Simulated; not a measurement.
Reactions of CH8AlClSi2 (`[SiH3][CH2][AlH][SiH2]Cl`).

Program: an electronic-structure code. Geometries: PBE0-D4/def2-TZVP. ΔE: electronic, gas phase. CCSD(T)/CBS adds triple-zeta CCSD(T) − MP2 to the extrapolated MP2 energy (def2 sets, frozen cores). This one scheme is used for every species. Functionals use def2-TZVPP. For Ge outer-core shells are correlated without core-valence functions, which leaves a few kJ/mol of doubt a bond. Scalar relativity is left out up to krypton. One conformer a species, not always the lowest. Close contacts that the SMILES don't draw, and that count in the energies: Cl···Al 2.50 Å in `[SiH3][CH2][AlH][SiH2]Cl`.

```csv
reaction,r2SCAN-D4 (kJ/mol),CCSD(T)/CBS(def2) (kJ/mol)
`[SiH3][CH2][AlH][SiH2]Cl` → `[AlH2][CH2][SiH3]` + `[SiH]Cl`,220,198
`[SiH3][CH2][AlH][SiH2]Cl` + H–F → `[F][AlH][CH2][SiH3]` + `[SiH3]Cl`,-189,-191
`[SiH3][CH2][AlH][SiH2]Cl` + `CO[SiH](O)O` → `CO[SiH](O)O[SiH3]` + `[CH3][AlH][SiH2]Cl`,-88,-95
`[SiH3][CH2][AlH][SiH2]Cl` + `C=C[NH][GeH3]` → `C=C[N]([GeH3])[SiH2]Cl` + `[AlH2][CH2][SiH3]`,-58,-74
`[SiH3][CH2][AlH][SiH2]Cl` + `BBC` → `BB(C)C[SiH3]` + `[AlH2][SiH2]Cl`,7,-1
```

Largest T1 diagnostic: 0.013, for `[SiH]Cl`.

Wall times of runs on species here: PBE0-D4/def2-TZVP vibrational analysis (10 runs), 1.2 s to 5.8 min each. They ran on 2 to 4 threads of various AMD EPYC, Arm Neoverse and Intel Xeon processors (where recorded). Some shared hosts; development build.
